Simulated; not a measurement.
Results of a calculation; reference values are marked as such.
Species: the gadolinium ion Gd4+. Configuration: [Kr] 4d10 4f6 5s1.5 5p6 6s0.5 (fractional occupations, a model configuration).

Level of theory: Dirac Kohn-Sham, PBEsol, spin-unpolarised, spherical densities, finite nucleus; open shells fill j = l - 1/2 first; Fermi nuclear charge, rms radius 5.1569 fm (a radial shooting solver on a logarithmic mesh with Libxc functionals).

Energy parts (hartree):
part                       energy
total                 -11271.3667
kinetic                12288.9504
electron-nucleus      -27583.7753
Hartree                 4267.6619
exchange-correlation    -244.2037

Orbitals (lengths in bohr, moments of r in powers of bohr; r(max) is where P^2 peaks; r(90%) holds 90 % of the orbital's charge):
orbital,occ.,eigenvalue (hartree),<r^2>,r(max),r(90%),small-component weight
1s1/2,2,-1840.078,0.0006553,0.01392,0.0396,5.68e-02
2s1/2,2,-305.2319,0.01022,0.07920,0.144,1.25e-02
2p1/2,2,-289.9762,0.007421,0.05982,0.128,1.26e-02
2p3/2,4,-264.4228,0.008655,0.06565,0.137,1.17e-02
3s1/2,2,-69.11720,0.06822,0.2246,0.359,3.97e-03
3p1/2,2,-62.49751,0.06354,0.2118,0.351,3.91e-03
3p3/2,4,-57.25733,0.07061,0.2241,0.369,3.66e-03
3d3/2,4,-45.80603,0.05637,0.1780,0.342,3.54e-03
3d5/2,6,-44.66416,0.05835,0.1815,0.347,3.46e-03
4s1/2,2,-15.38220,0.3442,0.5158,0.793,1.27e-03
4p1/2,2,-12.80215,0.3616,0.5199,0.820,1.20e-03
4p3/2,4,-11.62729,0.3998,0.5460,0.862,1.10e-03
4d3/2,4,-7.36873,0.4553,0.5532,0.940,9.42e-04
4d5/2,6,-7.15509,0.4700,0.5616,0.955,9.17e-04
4f5/2,6,-2.11095,0.7843,0.5568,1.32,5.79e-04
4f7/2,0,-2.08047,0.8004,0.5613,1.33,5.70e-04
5s1/2,1.5,-3.45464,1.850,1.176,1.83,2.97e-04
5p1/2,2,-2.69820,2.225,1.266,2.03,2.48e-04
5p3/2,4,-2.50975,2.463,1.333,2.13,2.27e-04
6s1/2,0.5,-1.21645,8.836,2.655,3.97,7.79e-05

The highest occupied level is 6s1/2 at -33.101 eV. The configuration is held as typed, so some empty levels lie below it. The density falls to 0.001 e/bohr^3 at r = 3.57 bohr. Summed over all electrons, <r^2> = 35.04 bohr^2, which gives a Langevin (diamagnetic) susceptibility term of -27.8 x 10^-6 cm^3/mol.

Cost: the calculation behind this took 0.16 s of wall time on one thread (processor not recorded).
